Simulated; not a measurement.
Reactions of ClF₃SW (`[F][W]([F])([F])(=[S])[Cl]`).

Isolated molecules relaxed with PBE0-D4/def2-TZVP; ΔE leaves out vibrations. CCSD(T)/CBS adds triple-zeta CCSD(T) − MP2 to the extrapolated MP2 energy (def2 sets, frozen cores). This one scheme is used for every species. Double bonds are as drawn, so ΔE can hold a change between cis and trans. DFT in def2-TZVPP. B3LYP here is the variant with VWN-RPA as its local correlation; programs differ in this. Elements past krypton have def2 core potentials. For Ga, Sn, W outer-core shells are correlated without core-valence functions, which leaves a few kJ/mol of doubt a bond. Scalar relativity is left out up to krypton. One conformer a species, not always the lowest.

| reaction | B3LYP-D4 (kcal/mol) |
| --- | --- |
| `[F][W]([F])([F])(=[S])[Cl]` + `F[SiH](Cl)S[SiH2]Cl` → `[F][W]([F])([F])([F])=[S]` + `Cl[SiH2]S[SiH](Cl)Cl` | 5.9 |
| `[F][W]([F])([F])(=[S])[Cl]` + H₂O → `[OH][W]([F])([F])([F])=[S]` + HCl | 2.1 |
| `[F][W]([F])([F])(=[S])[Cl]` + `O/C=C\Cl` → `[OH][W]([F])([F])(=[S])[Cl]` + `F/C=C/Cl` | 29.7 |
| `[F][W]([F])([F])(=[S])[Cl]` + `C[O][Ga]([OH])[SH]` → `[OH][W]([F])([F])(=[S])[Cl]` + `C[O][Ga]([F])[SH]` | 14.8 |
| `[F][W]([F])([F])(=[S])[Cl]` + `[Cl][Al]1[CH2][GaH]1` → `[F][W]([F])(=[S])([Cl])[Cl]` + `[F][Al]1[CH2][GaH]1` | -0.2 |
| `[F][W]([F])([F])(=[S])[Cl]` + `[Cl][Sn][Cl]` → `[F][W]([F])(=[S])([Cl])[Cl]` + `[F][Sn][Cl]` | 11.3 |
| `[F][W]([F])([F])(=[S])[Cl]` + H₂O → `[OH][W]([F])([F])(=[S])[Cl]` + H–F | 22.0 |
| `[F][W]([F])([F])(=[S])[Cl]` + H–F → `[F][W]([F])([F])([F])=[S]` + HCl | -4.9 |
| `[F][W]([F])([F])(=[S])[Cl]` + `N[Si@H](O)N[Si@@H](N)F` → `[OH][W]([F])([F])([F])=[S]` + `N[Si@H](F)N[Si@@H](N)Cl` | 4.6 |
| `[F][W]([F])([F])(=[S])[Cl]` + HCl → `[F][W]([F])(=[S])([Cl])[Cl]` + H–F | 5.0 |

Q: Give the CCSD(T)/CBS values in the same order. (An estimate is asked.)

A: the program gave: 7.2, 3.3, 27.6, 13.2, -1.5, 9.5, 18.9, -2.6, 4.9, 2.4 kcal/mol.

Largest T1 diagnostic: 0.022, for `[OH][W]([F])([F])(=[S])[Cl]`.

Wall times of runs on species here (2 to 15 atoms): PBE0-D4/def2-TZVPP single point (20 runs), 0.15 to 23 s each on 2 to 4 threads, plus one NVIDIA H100 GPU for 4 of the runs; PBE0-D4/def2-TZVP vibrational analysis (15 runs), 0.8 s to 5.5 min each on 2 to 4 threads, plus one NVIDIA H100 GPU for one of the runs. They ran on various AMD EPYC, Arm Neoverse and Intel Xeon processors (where recorded). Some hosts and some GPUs were shared, so the times are rough. The program was a development build.
